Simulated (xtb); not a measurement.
Cl₃Fe, multiplicity 10, at a GFN2-xTB geometry of the parent state (such geometries of metal compounds can be far from the true shape) (an excited spin state set on purpose; the ground state of FeCl₃ is the high-spin d⁵ sextet).

Input for xtb:
```
$ xtb mol.xyz --gfn 1 --chrg 0 --uhf 9 --json

# file mol.xyz
4

Fe    -0.09061902    -0.36016981    -0.20402693
Cl     1.97242024    -0.04348847    -0.35061360
Cl    -0.67696321    -0.59021958     1.79126336
Cl    -1.15686324     1.18455599    -1.12860857
```

Task: What are the computed Mulliken charges in atom order (GFN1-xTB (xtb))?

Result: Fe1 -0.12, Cl2 0.04, Cl3 0.04, Cl4 0.04

Task: Estimate the total energy that GFN1-xTB returns for this input.

Result: -30.012501 Ry
